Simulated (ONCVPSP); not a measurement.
Building the ONCV potential for Pm (Z = 61) (LDA (Perdew-Zunger), fully relativistic).

```json
{
 "Element": "Pm (Z = 61)",
 "Generator": "ONCVPSP 4.0.1",
 "Type": "optimised norm-conserving Vanderbilt (ONCV)",
 "Functional": "LDA (Perdew-Zunger)",
 "Relativity": "fully relativistic",
 "Frozen core": "[Kr] 4d10",
 "Valence charge": "15",
 "Reference configuration": "4f4 5s2 5p6 5d1 6s2",
 "Partial waves": "5s+6s: rc 2.25 bohr, ncon 4, nbas 8, qcut 5.6 1/bohr, 2 projectors; 5p: rc 1.70 bohr, ncon 3, nbas 6, qcut 5.4 1/bohr, 3 projectors, debl 0.9 Ha; 5d: rc 3.50 bohr, ncon 5, nbas 10, qcut 5 1/bohr, 2 projectors, debl 3 Ha; 4f: rc 0.80 bohr, ncon 3, nbas 7, qcut 13.5 1/bohr, 1 projector",
 "Local potential": "polynomial inside 0.75 bohr (lpopt 5, dvloc0 0 Ha)",
 "Core correction": "none"
}
```

Open shells are filled in proportion to 2j + 1.

All-electron outer shells of the reference configuration (LDA (Perdew-Zunger), scalar-relativistic, ld1.x):

```tsv
shell	level (eV)	outermost node (bohr)	outermost maximum (bohr)
4d	-129.20	0.29	0.60
5s	-45.34	0.70	1.27
5p	-25.43	0.75	1.44
4f	-7.69	–	0.62
6s	-4.08	1.70	3.50
5d	-2.98	0.85	2.07
```

(1) What does a ghost test show?

Results:

(1) Ghosts flagged at negative energy: s at -540.5 eV, p3/2 at -93.1 eV, p1/2 at -54.7 eV; GHOST(+) flagged for s at 116.0 eV, d5/2 at 120.4 eV, d3/2 at 155.3 eV. A true bound ghost makes a file unfit for plane-wave use.

Its largest configuration-test error is -83 meV (4f5 5s2 5p6 5d0 6s0). 3 of 4 tests not solved or not reliable. Not counted: 4f5 5s2 5p6 5d0 6s2 (all-electron energy unsafe for a near-neutral lanthanide with less than one 5d electron, printed error -114 meV); 4f5 5s2 5p6 5d0 6s1 (all-electron energy unsafe for a near-neutral lanthanide with less than one 5d electron, printed error -99 meV).

Time and hardware: the ONCVPSP run behind this took 6.9 s of wall time on one thread (processor not recorded).
